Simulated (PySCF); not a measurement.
Here is a job for PySCF.
```python
from pyscf import gto, scf, mp

mol = gto.M(
    atom='''
C     0.000523    0.460216    0.460789
F    -0.001164   -0.454655   -0.507354
H    -0.950817    0.654526    0.912573
H     0.958153    0.676078    0.888879
''',
    basis='def2-tzvp',
    charge=0,
    spin=1,
    verbose=4,
    cart=True,
)

mf = scf.UHF(mol)
mf.kernel()

pt = mp.MP2(mf)
pt.kernel()
print('E(MP2) = %.10f' % pt.e_tot)
```

Question: What is the computed nuclear repulsion energy (MP2/def2-TZVP run with PySCF)?

Answer: 32.3361 Eh

Question: Predict the SCF-reference HOMO energy from MP2/def2-TZVP.

Answer: -10.47 eV

Question: What SCF-reference <S^2> does MP2/def2-TZVP give?

Answer: 0.762

Question: Estimate the SCF-reference Mulliken (on the basis functions themselves) charges in atom order that MP2/def2-TZVP returns for this input.

Answer: C1 0.00, F2 -0.26, H3 0.13, H4 0.13

Question: Estimate the total energy that MP2/def2-TZVP returns for this input.

Answer: -138.9050 Eh

These values belong to the state on which the SCF converged, which isn't shown to be the lowest.
